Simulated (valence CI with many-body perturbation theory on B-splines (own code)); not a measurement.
# Og87+: calculated level list

Computed by relativistic CI+MBPT: three valence electrons over a frozen Dirac-Fock core [Ar] 3d10, a basis of 11 s, 11 p, 9 d, 7 f, 5 g, 2 h, 1 i functions for each j, with the one-electron correlation potential Σ1, the two-electron term Σ2, the three-electron term Σ3, Breit, model QED; selected CI, second order for the rest (own B-spline code, finite nucleus).

The last digits are not significant, and no measured levels were compared; by estimate large intervals hold to a few tenths of a per cent, small ones and those within an open d or f shell to about a per cent. The list stops below the first excitations out of the core. The start configuration was taken from a lighter ion of the sequence.

Levels 46 to 60 of 60, with energies above the lowest level, (4s^2 4p1/2) J=1/2. "Leading %" is the weight of the configuration and term that name the level; weights of strongly mixed levels are sums over their largest components and can fall short. In the jj column 3d3/2^4 stands for four electrons in 3d with j = 3/2.

| No. | Configuration | Term | J | E (eV) | Leading % | Second component | g | Leading jj |
| --- | --- | --- | --- | --- | --- | --- | --- | --- |
| 46 | 4s 4p 4d | 4F° | 9/2 | 3391.1 | 100 |  | 1.317 | 4s 4p3/2 4d5/2 (100 %) |
| 47 | 4p2 4d | 2F | 5/2 | 3403.9 | 47 | 41 % 4p2 4d 4F | 0.950 | 4p1/2 4p3/2 4d3/2 (98 %) |
| 48 | 4p2 4d | 4F | 3/2 | 3408.5 | 42 | 25 % 4p2 4d 4D | 0.886 | 4p1/2 4p3/2 4d3/2 (100 %) |
| 49 | 4p2 4d | 4D | 1/2 | 3409.3 | 80 | 16 % 4p2 4d 2P | 0.169 | 4p1/2 4p3/2 4d3/2 (100 %) |
| 50 | 4s 4p 4d | 2D° | 5/2 | 3412.0 | 45 | 40 % 4s 4p 4d 4P° | 1.347 | 4s 4p3/2 4d5/2 (100 %) |
| 51 | 4p2 4d | 2G | 7/2 | 3416.3 | 57 | 24 % 4p2 4d 2F | 0.999 | 4p1/2 4p3/2 4d3/2 (99 %) |
| 52 | 4s 4p 4d | 2F° | 7/2 | 3420.9 | 49 | 37 % 4s 4p 4d 4D° | 1.247 | 4s 4p3/2 4d5/2 (99 %) |
| 53 | 4s 4p 4d | 2D° | 3/2 | 3424.1 | 46 | 34 % 4s 4p 4d 2P° | 1.115 | 4s 4p3/2 4d5/2 (99 %) |
| 54 | 4s 4p 4d | 2F° | 7/2 | 3434.8 | 62 | 30 % 4s 4p 4d 4D° | 1.220 | 4s 4p3/2 4d5/2 (100 %) |
| 55 | 4p2 4d | 2D | 3/2 | 3441.4 | 41 | 27 % 4p2 4d 2P | 1.152 | 4p1/2 4p3/2 4d3/2 (97 %) |
| 56 | 4p2 4d | 2D | 5/2 | 3442.9 | 37 | 18 % 4p2 4d 2F | 1.126 | 4p1/2 4p3/2 4d3/2 (97 %) |
| 57 | 4s 4p 4d | 2P° | 1/2 | 3444.5 | 82 | 9 % 4s 4p 4d 4D° | 0.753 | 4s 4p3/2 4d5/2 (99 %) |
| 58 | 4p2 4d | 2P | 1/2 | 3444.9 | 38 | 33 % 4p2 4d 4P | 1.675 | 4p1/2 4p3/2 4d3/2 (96 %) |
| 59 | 4s 4p 4d | 2P° | 3/2 | 3451.0 | 72 | 12 % 4s 4p 4d 4P° | 1.305 | 4s 4p3/2 4d5/2 (100 %) |
| 60 | 4s 4p 4d | 2D° | 5/2 | 3456.4 | 60 | 23 % 4s 4p 4d 2F° | 1.112 | 4s 4p3/2 4d5/2 (99 %) |

The calculation behind this took 1.8 min (wall time) on one thread of Arm Neoverse V2. The host was shared, so the time is rough.
